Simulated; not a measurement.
System: SiH₂ICl, charge 0, singlet. SiH2ICl (chloro(iodo)silane, SMILES Cl[SiH2]I).
B3LYP-D3(BJ)/def2-TZVP minimum from the program:
```xyz
5

Si    -1.1832    -0.7377     0.1244
Cl    -2.4466     0.8813     0.0390
I      1.1512    -0.0306    -0.0532
H     -1.3693    -1.4050     1.4227
H     -1.4875    -1.6256    -1.0088
```

Total energies in hartree. Radicals and triplets start from unrestricted determinants; spin-orbit coupling is neglected. Correlated methods leave the cores frozen (noble-gas shells, and filled d and f shells in the p block). Past Kr the def2 sets carry scalar-relativistic core potentials. For partners of very few electrons the exact lower level stands in for a higher one. Spin-orbit terms, left out, reach several kcal/mol for Br and I, and more for heavier atoms.

```tsv
species	HF/def2-TZVPP	CCSD(T)/def2-TZVPP	HF/def2-QZVPP	CCSD(T)/def2-QZVPP	CCSD(T)/def2-SVP	CCSDT(Q)/def2-SVP
1: SiH2ICl (chloro(iodo)silane, SMILES Cl[SiH2]I)	-1046.37366	-1046.88568	-1046.39683	-1046.95926	-1046.46895	-1046.47041
2: Si (triplet)	-288.85084	-288.92770	-288.85873	-288.93839	-288.81556	-288.81596
3: Cl (doublet)	-459.47685	-459.66464	-459.48954	-459.69535	-459.44599	-459.44629
4: I (doublet)	-296.65857	-296.79430	-296.65973	-296.81374	-296.74085	-296.74112
5: H (doublet)	-0.49981	-0.49981	-0.49998	-0.49998	-0.49928	-0.49928
```

Work out the atomisation energy (electronic, to ground-state atoms) in kcal/mol: take Hartree-Fock from def2-QZVPP, extrapolate the CCSD(T) correlation energy as X^-3 (X = 3, 4), and add CCSDT(Q) - CCSD(T) in def2-SVP. 1 hartree = 627.51 kcal/mol.


Species 1: correlation (64·(-0.56243) - 27·(-0.51202))/37 = -0.59922; step -0.00146; E1 = -1046.39683 + (-0.59922) + (-0.00146) = -1046.99751
Species 2: correlation (64·(-0.07966) - 27·(-0.07686))/37 = -0.08170; step -0.00040; E2 = -288.85873 + (-0.08170) + (-0.00040) = -288.94083
Species 3: correlation (64·(-0.20581) - 27·(-0.18779))/37 = -0.21896; step -0.00030; E3 = -459.48954 + (-0.21896) + (-0.00030) = -459.70880
Species 4: correlation (64·(-0.15401) - 27·(-0.13573))/37 = -0.16735; step -0.00027; E4 = -296.65973 + (-0.16735) + (-0.00027) = -296.82735
Species 5: correlation (64·(0.00000) - 27·(0.00000))/37 = 0.00000; step +0.00000; E5 = -0.49998 + (0.00000) + (+0.00000) = -0.49998
-1·E1 +1·E2 +1·E3 +1·E4 +2·E5 = 0.52057 hartree = 326.7 kcal/mol.
